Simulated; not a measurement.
Born–Oppenheimer molecular dynamics of ClH₃Sn (5 atoms, charge 0, multiplicity 1). It starts at the highest image of a converged band, a first-order saddle point between two minima.

Theory: RKS CAM-B3LYP-D4/def2-SVP.

```
ensemble                      : NVE (velocity Verlet)
time step                     : 0.5 fs
steps asked                   : 200
starting velocities drawn for : 100 K
seed                          : 2590
```

Frames 1 fs apart, positions in Å, forces in eV/Å.

Velocities at 20.0 fs (Å/ps):

```
Sn 1.33 0.00 2.78
Cl -4.00 0.01 -2.99
H -35.38 1.82 -158.02
H 11.43 9.01 -32.51
H 7.59 -11.45 -31.22
```

```xyz
5
Properties=species:S:1:pos:R:3:forces:R:3 time_fs=20.0 energy_less_start_eV=-1.564 T=4129
Sn 0.251 0.000 -0.418 2.42 -0.34 1.62
Cl 1.283 0.002 1.999 -1.10 -0.04 -1.90
H 1.918 -0.016 -1.177 -1.55 0.03 0.27
H -0.619 1.458 -0.530 0.00 -0.09 -0.06
H -0.655 -1.464 -0.626 0.22 0.44 0.07
5
Properties=species:S:1:pos:R:3:forces:R:3 time_fs=21.0 energy_less_start_eV=-1.570 T=4146
Sn 0.252 0.000 -0.415 2.43 -0.36 1.11
Cl 1.279 0.002 1.996 -1.06 -0.04 -1.99
H 1.875 -0.014 -1.334 -1.62 0.03 0.68
H -0.607 1.467 -0.562 0.00 -0.15 0.03
H -0.647 -1.473 -0.656 0.24 0.52 0.17
5
Properties=species:S:1:pos:R:3:forces:R:3 time_fs=22.0 energy_less_start_eV=-1.543 T=4077
Sn 0.254 0.000 -0.412 2.38 -0.33 0.61
Cl 1.274 0.002 1.992 -1.01 -0.04 -2.06
H 1.817 -0.012 -1.484 -1.59 0.03 1.05
H -0.596 1.474 -0.595 0.00 -0.19 0.12
H -0.636 -1.478 -0.686 0.23 0.54 0.27
5
Properties=species:S:1:pos:R:3:forces:R:3 time_fs=23.0 energy_less_start_eV=-1.494 T=3950
Sn 0.255 -0.001 -0.409 2.27 -0.27 0.15
Cl 1.269 0.002 1.988 -0.97 -0.04 -2.10
H 1.743 -0.009 -1.623 -1.48 0.02 1.38
H -0.585 1.479 -0.626 0.00 -0.22 0.22
H -0.623 -1.477 -0.712 0.18 0.51 0.36
5
Properties=species:S:1:pos:R:3:forces:R:3 time_fs=24.0 energy_less_start_eV=-1.430 T=3787
Sn 0.257 -0.001 -0.406 2.12 -0.16 -0.26
Cl 1.264 0.002 1.983 -0.92 -0.04 -2.13
H 1.656 -0.007 -1.750 -1.29 0.02 1.64
H -0.573 1.482 -0.655 -0.02 -0.23 0.31
H -0.608 -1.471 -0.735 0.11 0.42 0.43
5
Properties=species:S:1:pos:R:3:forces:R:3 time_fs=25.0 energy_less_start_eV=-1.360 T=3605
Sn 0.260 -0.001 -0.403 1.95 -0.03 -0.60
Cl 1.259 0.002 1.977 -0.86 -0.04 -2.14
H 1.556 -0.004 -1.861 -1.05 0.01 1.84
H -0.562 1.484 -0.681 -0.04 -0.22 0.40
H -0.592 -1.462 -0.754 0.01 0.28 0.50
5
Properties=species:S:1:pos:R:3:forces:R:3 time_fs=26.0 energy_less_start_eV=-1.286 T=3415
Sn 0.262 -0.001 -0.401 1.76 0.12 -0.86
Cl 1.254 0.002 1.971 -0.80 -0.04 -2.13
H 1.446 -0.001 -1.954 -0.77 0.01 1.96
H -0.551 1.482 -0.704 -0.08 -0.19 0.49
H -0.576 -1.449 -0.768 -0.11 0.10 0.55
5
Properties=species:S:1:pos:R:3:forces:R:3 time_fs=27.0 energy_less_start_eV=-1.212 T=3224
Sn 0.264 -0.001 -0.398 1.56 0.27 -1.05
Cl 1.248 0.002 1.965 -0.74 -0.03 -2.11
H 1.328 0.002 -2.029 -0.46 0.00 2.01
H -0.541 1.479 -0.722 -0.12 -0.14 0.57
H -0.561 -1.436 -0.777 -0.24 -0.10 0.59
5
Properties=species:S:1:pos:R:3:forces:R:3 time_fs=28.0 energy_less_start_eV=-1.139 T=3037
Sn 0.267 -0.001 -0.395 1.33 0.40 -1.16
Cl 1.242 0.002 1.957 -0.67 -0.03 -2.08
H 1.206 0.005 -2.084 -0.12 0.00 1.98
H -0.532 1.475 -0.734 -0.17 -0.07 0.64
H -0.548 -1.424 -0.781 -0.37 -0.30 0.62
5
Properties=species:S:1:pos:R:3:forces:R:3 time_fs=29.0 energy_less_start_eV=-1.071 T=2860
Sn 0.270 -0.001 -0.392 1.07 0.49 -1.19
Cl 1.236 0.002 1.950 -0.59 -0.03 -2.03
H 1.084 0.008 -2.121 0.23 -0.01 1.86
H -0.525 1.470 -0.740 -0.23 0.02 0.70
H -0.539 -1.415 -0.778 -0.48 -0.47 0.65
5
Properties=species:S:1:pos:R:3:forces:R:3 time_fs=30.0 energy_less_start_eV=-1.008 T=2699
Sn 0.273 -0.001 -0.390 0.76 0.52 -1.14
Cl 1.230 0.001 1.941 -0.51 -0.03 -1.97
H 0.963 0.011 -2.140 0.58 -0.02 1.66
H -0.519 1.465 -0.740 -0.29 0.10 0.76
H -0.535 -1.410 -0.770 -0.55 -0.58 0.69
5
Properties=species:S:1:pos:R:3:forces:R:3 time_fs=31.0 energy_less_start_eV=-0.953 T=2557
Sn 0.275 -0.001 -0.387 0.41 0.48 -1.02
Cl 1.224 0.001 1.932 -0.42 -0.02 -1.89
H 0.848 0.014 -2.143 0.91 -0.02 1.36
H -0.517 1.461 -0.732 -0.34 0.19 0.81
H -0.536 -1.411 -0.754 -0.57 -0.61 0.74
```

Of the whole run (100 fs, mean temperature of the second half 2963 K): The conserved energy stayed within 0.24 meV per atom of its start (net change -0.14 meV per atom), so the integration is sound. The kinetic energy rose, since the run started high on the potential surface and went downhill. A run of 0.1 ps of so small a system gives no equilibrium averages. The orbitals stay closed-shell, which can raise the energy where a bond breaks towards radicals; this wasn't checked here.

The run took 6.7 min on 1 thread of Arm Neoverse V2, with other jobs on the host, peak memory 0.13 GiB.
